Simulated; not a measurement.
The first iterations of a band of CH5BFN + H2 (11 atoms, charge 0, multiplicity 1).

Level of theory: RKS PBE-D4/def2-SVP.

```json
{"movable images": "5", "climbing image": "yes", "spring": "50.0 eV/Å²", "optimiser": "quadratic models (default)", "start path": "through a guess of the saddle point", "force threshold": "0.05 eV/Å", "iteration limit": "60", "end points": "relaxed"}
```

Image 0:

```xyz
11
Properties=species:S:1:pos:R:3
B 0.130 -0.555 0.208
N 0.020 -0.240 1.577
H -0.814 -0.453 2.125
H 0.771 0.196 2.109
C 1.397 -0.231 -0.672
H 1.764 -1.148 -1.179
H 1.120 0.479 -1.482
H 2.240 0.213 -0.106
F -0.941 -1.156 -0.373
H -0.345 3.106 0.935
H -0.321 2.342 1.031
```

Image 6:

```xyz
11
Properties=species:S:1:pos:R:3
B 0.019 0.624 -0.020
N -0.037 0.288 1.628
H -0.038 -0.733 1.783
H 0.769 0.689 2.128
C 1.343 -0.092 -0.588
H 1.334 -1.197 -0.446
H 1.419 0.081 -1.683
H 2.287 0.298 -0.148
F -1.191 0.059 -0.473
H 0.018 1.866 -0.047
H -0.900 0.672 2.039
```

| iteration | highest image above the first end (eV) | largest band force component (eV/Å) |
| --- | --- | --- |
| 1 | 3.462 | 9.389 |
| 2 | 3.055 | 3.093 |
| 3 | 1.940 | 8.834 |
| 4 | 1.697 | 0.904 |

**Question.** Does the band converge within its limit, and where does its top end?

**Answer.** The forces met the threshold. It ended after 12 iterations with the highest image 1.584 eV above the first end. Neighbouring images differ by up to 1.3 eV, so the band resolves the path poorly. Another band between the same ends (5 images) ends at a top of the same energy, where a vibrational analysis finds 1 clearly imaginary mode. The orbitals stay closed-shell, which can raise the energy where a bond breaks towards radicals; this wasn't checked here.

Time of the run: 93 s on 2 threads of Arm Neoverse V1 (shared host), peak memory 0.12 GiB.
